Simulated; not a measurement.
Species: Rf3+. Configuration: [Rn] 5f14 6d0.5 7s0.5 (fractional occupations, a model configuration). Calculated with a radial shooting solver on a logarithmic mesh with Libxc functionals: scalar-relativistic Kohn-Sham, LDA (Slater exchange, Perdew-Wang correlation), spin-polarised, spherical densities, finite nucleus; open shells are filled with parallel spins first (spin-orbit coupling, left out, can overturn this in heavy ions); Fermi nuclear charge, rms radius 5.95 fm (estimated from 0.836 A^(1/3) + 0.57 fm).

Radial electron density D(r) = 4 pi r^2 rho(r):

r (bohr),D(r) (e/bohr),spin D(r)
0.002655,109.6,0.00185
0.003628,133.8,0.00199
0.004956,151.9,0.00179
0.006716,157.5,0.00115
0.009176,149.3,0.000172
0.01254,136.7,-0.000440
0.01713,141.1,0.000421
0.0234,174.7,0.00305
0.03171,209.3,0.00558
0.04332,200.3,0.00717
0.05918,169.2,0.0123
0.08085,190.4,0.0174
0.1096,205.3,0.00287
0.1497,149.4,-0.00264
0.2045,148.3,0.0260
0.2794,144.6,0.00849
0.3786,75.52,0.0256
0.5173,59.40,0.0434
0.7067,50.41,0.0159
0.9654,28.85,0.0627
1.308,15.19,0.179
1.787,5.623,0.435
2.442,1.350,0.490
3.336,0.2720,0.219
4.521,0.03545,0.0344
6.177,0.001284,0.00128

D(r) has 5 maxima, at r = 0.00650, 0.0352, 0.100, 0.240, 0.551 bohr, and minima at 0.0140, 0.0621, 0.173, 0.477 bohr, inside which lie 1.79, 10.63, 30.22, 63.23 electrons.

Cost: the run behind this took 0.49 s of wall time on one thread (processor not recorded).
